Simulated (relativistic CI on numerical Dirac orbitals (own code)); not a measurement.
## What each ingredient does to the levels of Ac LXXXII

Base calculation: Dirac-Coulomb-Breit CI, separate exchange-only KLI orbitals for each configuration, model QED, unscaled Slater integrals.

Configurations in the expansion (outside the closed core 1s2): 2s2 2p4, 2s 2p5, 2p6, 2s2 2p3 3s, 2p5 3s, 2s2 2p3 3p, 2p5 3p, 2s2 2p3 3d, 2p5 3d, 2s 2p4 3s, 2s 2p4 3p, 2s 2p4 3d, 2s2 2p3 4s, 2s2 2p3 4p, 2s2 2p3 4d, 2s2 2p3 4f, 2s2 2p2 3s2, 2s2 2p2 3s 3p, 2s2 2p3 5s, 2s2 2p2 3s 3d, 2s2 2p3 5p, 2s2 2p2 3p2, 2s2 2p3 5d, 2s2 2p3 5f, 2s 2p4 4s, 2s2 2p3 5g, 2s2 2p2 3p 3d, 2s 2p4 4p, 2s 2p4 4d, 2s 2p4 4f, 2s 2p3 3s2, 2s2 2p2 3d2, 2s 2p3 3s 3p, 2s 2p3 3s 3d, 2s 2p3 3p2, 2s 2p3 3p 3d. Levels of other configurations are missing.

Variants: (1) Breit term removed. Shifts of the energy above 2s2 2p4 3P_2, in eV, for the lowest level and the first level of each name with at least 55 % of one term (blank where a level changes its place among those of its configuration and J or its character, or is not in the variant):

```tsv
Level	Base	Δ(1)
2s2 2p4 3P_2	0.0	0.0
2s2 2p4 1S_0	81.3	-15.9
2s2 2p4 3P_1	3355.1	+29.1
2s2 2p4 1D_2	3372.9	+43.4
2s 2p5 3P°_2	3908.2	+4.2
2s 2p5 1P°_1	4019.9	-1.9
2s2 2p4 3P_0	6773.0	+60.7
2s 2p5 3P°_0	7282.5	+31.2
2s 2p5 3P°_1	7325.3	+40.9
2p6 1S_0	7976.2	-1.7
2s2 2p3 3p 3P_0	13676.6	+15.4
2s2 2p3 3d 3P°_0	13775.9	+14.9
2s2 2p3 3s 3S°_1	15826.8	+59.1
2s2 2p3 3s 3D°_3	15834.3	+78.3
```

At this charge energies of transitions that change n are usually good to better than 1 %, and those within a shell (Δn = 0) to a few per cent.

Ionisation energy from the two ground configurations alone: base 24334.6 eV; Breit term removed 24366.8 eV. The NIST ASD value (theoretical) is 24340 eV.

LS names give the leading component of a level, which can be under half, so a name can repeat, a term be missing and a line seem to break the LS rules.

Cost: of two timed runs behind this, the shorter took 2.1 s of wall time and the longer 7.4 s, on one thread (processor not recorded).
